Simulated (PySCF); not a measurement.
Structure problem from calculated spectra and properties.

Formula: C3H8O3SSi.

* Dipole: 3.81 D [PBE0/def2-SVPD]
* Valence photoelectron: vertical ionisation energy: 10.44 eV [ΔSCF PBE0/def2-SVPD]
* Triplet: lowest triplet excitation (Tamm–Dancoff): 6.76 eV [TDA PBE0/def2-SVPD]
* NMR, other nuclei: isotropic shieldings of nuclei other than C and H, by class: 105 (2 O), 132 (1 O), 372 (1 Si), 149 (1 S) ppm [GIAO PBE0/pcSseg-1]
* 13C NMR: chemical shifts (computed TMS as zero) by class: 65.5 (1 C), 12.4 (2 C) ppm [GIAO PBE0/pcSseg-1]
* Polarisability: 89.3 au [PBE0/def2-SVPD]
* UV, strongest line: among the 10 lowest singlet transitions: S5 at 7.70 eV (161 nm, f = 0.070) [TDDFT PBE0/def2-SVPD]
* 1H NMR: chemical shifts (computed TMS as zero) by class: 5.12 (1 H), 4.85 (1 H), 4.22 (1 H), 3.72 (1 H), 1.76 (2 H), 1.65 (2 H) ppm [GIAO PBE0/pcSseg-1]
* Rotational structure: rotational constants A, B, C: 2.925, 1.087, 1.032 GHz [PBE0-D3(BJ)/def2-SVP]

The electronic properties come from PySCF, for the isolated species, density fitting. Levels stand in brackets. Geometry: PBE0-D3(BJ)/def2-SVP, one conformer, isolated molecule. NMR values are class means; diastereotopic atoms form classes of their own.

Problem. Give a SMILES that accounts for the data.

Solution. Numbering: `[O:1]=[S:2](=[O:3])([OH:4])[CH:5]1[CH2:6][SiH2:7][CH2:8]1`. 3 carbons fall into 2 classes; from least to most shielded: ring sp3 carbon bound to sulfur [C5] (65.5 ppm), ring sp3 carbon bound to silicon [C6/C8] (12.4 ppm, 2 C). Hydrogen classes from least to most shielded: 1 H on an SiH2 silicon, Si7 (5.12 ppm), 1 H on an SiH2 silicon, Si7 (4.85 ppm), 1 H on a hydroxyl oxygen, O4 (4.22 ppm), 1 H on an sp3 carbon bound to sulfur, C5 (3.72 ppm), 2 H on 2 like atoms (sp3 carbon bound to silicon), C6/C8 (1.76 ppm), 2 H on 2 like atoms (sp3 carbon bound to silicon), C6/C8 (1.65 ppm). The other shieldings belong to: 105 ppm, sulfonyl oxygen [O1/O3]; 132 ppm, hydroxyl oxygen [O4]; 372 ppm, SiH2 silicon [Si7]; 149 ppm, sulfonyl sulfur [S2]. The first electron is taken from the HOMO, whose largest Löwdin shares are 0.19 on the SiH2 silicon, 0.18 on an sp3 carbon bound to silicon, 0.16 on the sp3 carbon bound to sulfur and 0.12 on an sp3 carbon bound to silicon. The optimised geometry has point group C1 and is an asymmetric top. Structure: `S(=O)(O)(C1C[SiH2]C1)=O`. Computed isomers that give other values at the same levels: `C[S@@](=O)CC(=O)O[SiH3]` (rotational constant A: 4.115 GHz; this holds for the one conformer computed); `CS(=O)(=O)/C=C\O[SiH3]` (rotational constant A: 2.625 GHz; this holds for the one conformer computed). The assignments are read from this structure; whether some other isomer fits the data as well wasn't checked.

Shape of the structure used: `[O:1]=[S:2](=[O:3])([OH:4])[CH:5]1[CH2:6][SiH2:7][CH2:8]1`: O1–S2–C5–C6 62°, H–O4–S2–O1 -139°.

Wall time of the runs with 16 atoms in the input: PBE0/pcSseg-1 NMR shielding, 28 s; TDDFT PBE0/def2-SVPD, 5.9 min; PBE0-D3(BJ)/def2-SVP geometry optimisation (3 runs), 3 to 9.4 min each. They ran on one thread of Arm Neoverse N1 or Arm Neoverse V2. The times give a sense of scale, and aren't a controlled comparison. The hosts were shared, so the times are rough.
